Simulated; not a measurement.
Ag+, 46 electrons, occupied as [Kr] 4d10. Method: Dirac Kohn-Sham, PBE, spin-unpolarised, spherical densities, finite nucleus; Fermi nuclear charge, rms radius 4.5454 fm; computed with a radial shooting solver on a logarithmic mesh with Libxc functionals.

Normalised radial functions P(r) = r R(r) (large component), r in bohr:

r,3d3/2,4d3/2,4d5/2
0.002249,0.0001,0.0000,0.0000
0.003492,0.0002,0.0001,0.0000
0.005466,0.0006,0.0002,0.0001
0.008487,0.0019,0.0006,0.0005
0.01328,0.0063,0.0021,0.0018
0.02063,0.0202,0.0066,0.0059
0.03228,0.0626,0.0206,0.0190
0.05053,0.1795,0.0588,0.0555
0.07846,0.4471,0.1450,0.1392
0.1228,0.9414,0.2976,0.2893
0.1907,1.5129,0.4423,0.4354
0.2984,1.7136,0.3646,0.3666
0.4634,1.2022,-0.1079,-0.0937
0.7253,0.4335,-0.7194,-0.7026
1.135,0.0619,-0.8950,-0.8898
1.763,0.0026,-0.6132,-0.6200
2.759,0.0000,-0.2616,-0.2708
4.284,0.0000,-0.0646,-0.0692
6.705,0.0000,-0.0061,-0.0069
10.41,0.0000,-0.0001,-0.0002

3d3/2: eigenvalue -369.99 eV, 0 radial nodes, <r> = 0.344 bohr, 90 % of the charge inside 0.544 bohr. 4d3/2: eigenvalue -15.981 eV, 1 radial node at r = 0.429 bohr, <r> = 1.37 bohr, 90 % of the charge inside 2.22 bohr. 4d5/2: eigenvalue -15.415 eV, 1 radial node at r = 0.433 bohr, <r> = 1.40 bohr, 90 % of the charge inside 2.26 bohr.

The calculation behind this needed 0.14 s (wall time) on one thread (processor not recorded).
